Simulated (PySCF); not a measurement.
# Vertical ionisation of several complexes

Computed with PySCF 2.14.0, r2SCAN, def2-SVP on the ligands and scalar-relativistic core potentials on the metal (def2; Stuttgart 1997 for actinides; CRENBL for Ra), no spin-orbit coupling, vacuum. One electron is taken off at the relaxed geometry; the lower of the one or two spin states computed is given. Charges are Mulliken's.

```
  compound    state  point group  M–first ligand (Å)  ionisation energy (eV)  −ε(HOMO) (eV)  state after  change of charge on M (e)  spin on M after (e)
  [BiCl4]−  singlet    nearly Td               2.618                    4.81           2.32      doublet                       0.08                -0.03
 [ReO2F4]−  singlet   nearly C2v               1.718                    6.34           3.15      doublet                       0.15                -0.26
[WO3(OH)]−  singlet           Cs               1.758                    4.71           1.50      doublet                       0.28                -0.23
```

Question: What follows for compound [WO3(CN)]−, state singlet, point group C3v, M–first ligand (Å) 1.751?

Answer: ionisation energy (eV): 5.64, −ε(HOMO) (eV): 2.51, state after: doublet, change of charge on M (e): 0.27, spin on M after (e): -0.24.

One start shape was tried for each compound. Distances are means of the shortest metal–ligand contacts. Open shells may have lower solutions than those found. Not shown here to be minima: [BiCl4]−, [WO3(CN)]−, [ReO2F4]−, [WO3(OH)]−. Where the spin on M lies well between 0 and 1 the hole is shared, which such functionals overdo.

Time and hardware: 12 timed runs behind this (inputs of 5 to 7 atoms) took 4.1 to 98 s of wall time each (median 23 s), on 2 threads of AMD EPYC 9R45 (Zen 5) or Arm Neoverse V1. The hosts were shared, so the times are rough.
